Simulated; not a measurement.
LiCp (C₅H₅Li). Total charge 0; singlet. Geometry PBE0-D4/def2-SVP, basis def2-TZVP.

| run | HOMO (eV) | LUMO (eV) |
| --- | --- | --- |
| A | -6.83 | -0.34 |
| B | -6.03 | -0.67 |
| C | -5.05 | -1.20 |
| D | -4.97 | -1.22 |
| E | -5.56 | -0.51 |
| F | -4.88 | -1.23 |

Question: The runs used BHLYP, BLYP, PBE, PBE0, r2SCANh, revPBE. Estimate which is which.

Answer: A BHLYP (50 % exact exchange); B PBE0 (25 % exact exchange); C PBE (0 % exact exchange); D revPBE (0 % exact exchange); E r2SCANh (10 % exact exchange); F BLYP (0 % exact exchange). Exact exchange lowers occupied and raises empty levels; among semilocal functionals meta-GGAs tend to open the gap a little, and such runs are hard to tell apart. The gap grows from 3.64 eV (BLYP) to 6.49 eV (BHLYP).

Time and hardware: 6 timed runs behind this (inputs of 11 atoms) took 1.6 to 3.9 s of wall time each (median 2 s), on 4 threads of Arm Neoverse V2. The hosts were shared, so the times are rough. The program was a development build.
